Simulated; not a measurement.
Species: H₆Si₃, SMILES `[SiH2]1[SiH2][SiH2]1` (charge 0, multiplicity 1).

### Question
Give a relaxed geometry from the program with CAM-B3LYP-D3(BJ)/def2-TZVP.

### Answer
the end point of this relaxation (outside a Z-matrix the atoms follow the SMILES, hydrogens last).
Z-matrix (Å, degrees):
```
Si
H 1 1.4759
H 1 1.4759 2 112.80
Si 1 2.3250 2 118.63 3 -145.27
H 4 1.4759 1 118.63 2 143.25
H 4 1.4759 5 112.81 1 145.27
Si 1 2.3250 2 118.63 3 145.27
H 7 1.4759 1 118.63 2 -143.25
H 7 1.4759 8 112.81 1 -145.27
```
